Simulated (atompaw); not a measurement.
## nobelium (No): PAW (atompaw) pseudisation with LDA (PW92), scalar-relativistic reference atom.

atompaw 4.2.0.5 input, output lines left out:

```
No 102
LDA-PW scalarrelativistic loggrid 2001 logderivrange -7 5 301
7 7 6 5 0 0
7 0 1.5
7 1 0
6 2 1
5 3 13
0 0 0
c
c
c
c
c
v
v
c
c
c
c
v
v
c
c
c
v
c
c
2
3.00 2.35 2.75 2.65
n
n
y
4.75
n
custom polynom gramschmidtortho sinc
bessel
1.90
2.40
2.35
3.00
3.00
3.00
```

(1) Estimate the cutoffs (Ry, on a coarse ladder) from which the occupation-weighted sum of valence levels, in a spherical-Bessel basis at the reference potential, stays within 10 and 1 mRy of its value at 400 Ry.

(2) What does a ghost test show?

(3) Is the overlap operator S = 1 + Σ q|β⟩⟨β| positive definite (Bessel basis up to 400 Ry)?

Answers

(1) 18 Ry and 30 Ry.

(2) No extra level below or beside the all-electron valence levels (s, p, d, f tested).

(3) Yes: its lowest eigenvalue is 0.30 (s channel).

The atompaw run behind this took 11 s (wall time) on one thread (processor not recorded).
